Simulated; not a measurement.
Saddle point of C2H7AlO2, singlet (C₂H₇AlO₂ ([CH3][O][AlH][O][CH3]) → CH₃AlO ([CH2]1[O][AlH]1) + CH₄O ([CH3][OH]) (still joined by a long Al–O bond); bonds formed: Al1–C5, O2–H6; bonds broken: C5–H6; bonds weakened to dative contacts: Al1–O2), PBE0-D4/def2-TZVP structure:

```xyz
12
angstrom
Al -0.7958 -0.3552 -1.1129
O 0.8096 -0.6116 -0.1890
C 0.9616 -1.0891 1.1452
O -1.7686 0.6990 -0.1741
C -0.6270 1.5445 -0.5627
H 0.6365 0.4918 -0.3132
H -1.1066 -1.3868 -2.2509
H 1.9785 -0.8882 1.4843
H 0.2454 -0.6057 1.8147
H 0.7917 -2.1669 1.1514
H -0.9075 2.2989 -1.3032
H -0.2179 2.0692 0.3103
```

Energies are electronic, without zero-point energy. Barriers and step energies count from the start structure reached by relaxing down the imaginary mode; all methods use the PBE0-D4 structures, on which another method's saddle can fall below an end. Basis: def2-TZVPP, with def2-QZVPP for the basis limit; cores frozen in the correlated methods. B3LYP uses VWN-RPA correlation. Extrapolation: Hartree–Fock as exp(−7.88 √X), correlation as X^−2.97.

```csv
method,barrier (kcal/mol),step energy (kcal/mol)
SPW92,55.89,51.74
PBE-D4,60.67,53.94
BLYP-D4,66.60,58.15
r2SCAN-D4,64.49,56.62
B97M-V,68.87,57.97
PBE0-D4,65.51,56.92
B3LYP-D4,?,60.33
r2SCAN0-D4,67.98,58.73
BHLYP-D4,76.05,63.76
CAM-B3LYP-D4,?,61.09
wB97X-V,69.11,58.78
wB97M-V,67.92,57.67
B2PLYP,70.68,60.36
PBE-QIDH,68.72,58.92
RPA on PBE,68.37,57.48
HF,87.40,69.52
MP2,?,59.13
CCSD,72.64,60.46
CCSD(T),69.43,58.52
```

Question: Fill in the withheld barriers. (An estimate is asked for; the value comes from the calculation.)

Answer: Computed: MP2 68.52; B3LYP-D4 70.14; CAM-B3LYP-D4 71.31 kcal/mol. Each is the energy of the saddle less that of the start structure, by the same method.

For comparison, the barrier by CCSD(T) at an estimated basis limit (MP2 extrapolated from triple and quadruple zeta, plus CCSD(T) − MP2 in triple zeta) is 68.94 kcal/mol.

T1 diagnostic: at most 0.015.

Labels in which every atom is bracketed show which atoms are joined, not bond orders.

For scale, one of the runs: CCSD(T)/def2-TZVPP, 264 basis functions, launched by `dft run in.yaml --threads 8 --pin off --events-out ev --progress --plain --max-ram 19148MiB`. Time: 78 s of wall clock on 8 CPU threads of an Arm Neoverse V2; the host was shared. Peak host memory: 6.6 GiB.
